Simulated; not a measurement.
trans-W(py)2(CO)4 (C14H10N2O4W). Total charge 0; singlet. Geometry r2SCAN-D4/def2-SVP.

Cartesian coordinates in Å:
```
W -0.0004 0.0006 0.0005
N 1.6664 1.2474 -0.7965
C 1.4566 2.1801 -1.7572
C 2.4709 2.9763 -2.2792
C 3.7758 2.8242 -1.8057
C 4.0015 1.8653 -0.8158
C 2.9357 1.1067 -0.3426
H 0.4267 2.2764 -2.1080
H 2.2252 3.7080 -3.0525
H 4.5933 3.4353 -2.1969
H 4.9981 1.6952 -0.4015
H 3.0819 0.3499 0.4314
N -1.6669 -1.2470 0.7968
C -2.3960 -0.8536 1.8694
C -3.4424 -1.6047 2.3950
C -3.7755 -2.8257 1.8047
C -3.0297 -3.2390 0.6987
C -1.9968 -2.4333 0.2304
H -2.1130 0.1050 2.3098
H -3.9852 -1.2226 3.2629
H -4.5927 -3.4375 2.1954
H -3.2376 -4.1832 0.1898
H -1.3962 -2.7306 -0.6321
C -1.4894 0.7576 -1.1746
O -2.4312 1.0880 -1.7680
C 1.0848 -1.0588 1.3685
O 1.5670 -1.7321 2.1824
C -0.1843 1.5627 1.3030
O -0.1683 2.5151 1.9671
C 0.5886 -1.2589 -1.4957
O 1.0329 -1.8668 -2.3797
```

In the def2 sets W takes a core potential; there is no spin–orbit coupling. LC-ωPBE has ω = 0.4 bohr⁻¹. Single mean-field runs in def2-TZVP are fitted with def2-universal-jkfit. The restricted singlet is unstable towards broken spin symmetry in Hartree–Fock (as tested in another run); at PBE-D4/def2-SVP, revPBE-D4/def2-TZVP, PBE0-D4/def2-SVP, PBE0-D4/def2-TZVP and others this wasn't settled.

(1) Estimate the orbital energies around the gap (eV) with PBE-D4/def2-SVP, revPBE-D4/def2-TZVP, PBE0-D4/def2-SVP, PBE0-D4/def2-TZVP, LC-ωPBE/def2-TZVP.

Answers

(1) 
| orbital | PBE-D4/def2-SVP | revPBE-D4/def2-TZVP | PBE0-D4/def2-SVP | PBE0-D4/def2-TZVP | LC-ωPBE/def2-TZVP |
| --- | --- | --- | --- | --- | --- |
| HOMO−9 | -8.73 | -8.83 | -10.42 | -10.52 | -13.35 |
| HOMO−8 | -8.47 | -8.46 | -10.01 | -10.01 | -12.72 |
| HOMO−7 | -7.72 | -7.71 | -9.09 | -9.13 | -11.79 |
| HOMO−6 | -7.72 | -7.71 | -8.94 | -8.94 | -11.59 |
| HOMO−5 | -7.56 | -7.60 | -8.94 | -8.94 | -11.59 |
| HOMO−4 | -7.03 | -7.00 | -8.10 | -8.10 | -10.65 |
| HOMO−3 | -7.03 | -7.00 | -8.10 | -8.10 | -10.64 |
| HOMO−2 | -5.15 | -5.16 | -5.94 | -5.99 | -7.78 |
| HOMO−1 | -4.28 | -4.29 | -4.99 | -5.05 | -6.84 |
| HOMO | -4.28 | -4.29 | -4.99 | -5.05 | -6.83 |
| LUMO | -2.23 | -2.26 | -1.42 | -1.52 | 0.55 |
| LUMO+1 | -2.23 | -2.26 | -1.42 | -1.52 | 0.55 |
| LUMO+2 | -2.00 | -2.04 | -1.26 | -1.37 | 0.64 |
| LUMO+3 | -1.74 | -1.78 | -0.84 | -0.95 | 1.20 |
| LUMO+4 | -1.71 | -1.73 | -0.79 | -0.89 | 1.28 |
| LUMO+5 | -1.35 | -1.40 | -0.44 | -0.55 | 1.68 |

Wall times with 31 atoms in the input: PBE-D4/def2-SVP single point, 2.7 s; PBE0-D4/def2-SVP single point, 2.9 s; PBE0-D4/def2-TZVP single point, 4.8 s; revPBE-D4/def2-TZVP single point, 4.9 s; LC-wPBE/def2-TZVP single point, 5.5 s. They ran on one NVIDIA H100 GPU, with 2 threads of AMD EPYC 7R13. Launch command: `dft run in.yaml --threads 2 --pin off --events-out ev --progress --plain --max-ram 20480MiB --backend cuda --devices 0, --max-vram 18GiB`. This isn't a like-for-like benchmark. The hosts and some GPUs were shared with other jobs. The program was a development build.
